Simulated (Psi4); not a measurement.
BaCl (SMILES [Cl][Ba]), doublet, at a GFN2-xTB geometry (such geometries of metal compounds can be far from the true shape) (the spin is typed, not shown lowest) (core potentials on Ba).

Here is a job for Psi4.
```
memory 2 GB

molecule mol {
0 2
  Ba   -0.000000   -0.000000   -0.585540
  Cl    0.000000    0.000000    1.928839
}

set basis def2-sv(p)
set reference uks

energy('m06-2x')
print_variables()
```

Problem. What does this run give for the number of basis functions, total energy, dipole moment, <S^2>, nuclear repulsion energy?

Solution. 
```
Item                             Result
-------------------------  ------------
number of basis functions            48
total energy               -485.4969 Eh
dipole moment                    3.72 D
<S^2>                             0.751
nuclear repulsion energy     35.7783 Eh
```

These values belong to the state on which the SCF converged, which isn't shown to be the lowest.
